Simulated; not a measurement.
The gradient vanishes at this geometry of Ga2H2O2.

```xyz
6

O      0.0948     1.5842     0.0148
Ga     3.0188    -1.1118     0.0064
O     -0.9617    -1.2660    -0.0166
Ga     0.4991    -0.1866     0.0014
H     -0.8424     1.7932     0.0098
H     -1.8084    -0.8131    -0.0159
```
Charge 0, spin multiplicity 1.

**Question.** Minimum or saddle, according to PBE0/def2-TZVP, restricted?

**Answer.** Minimum. Harmonic wavenumbers (cm⁻¹): 41, 91, 155, 220, 280, 366, 633, 644, 708, 808, 3881, 3881. Another start of this set ends 24.0 kcal/mol lower at this level ([OH][GaH][O][Ga]; Cs).
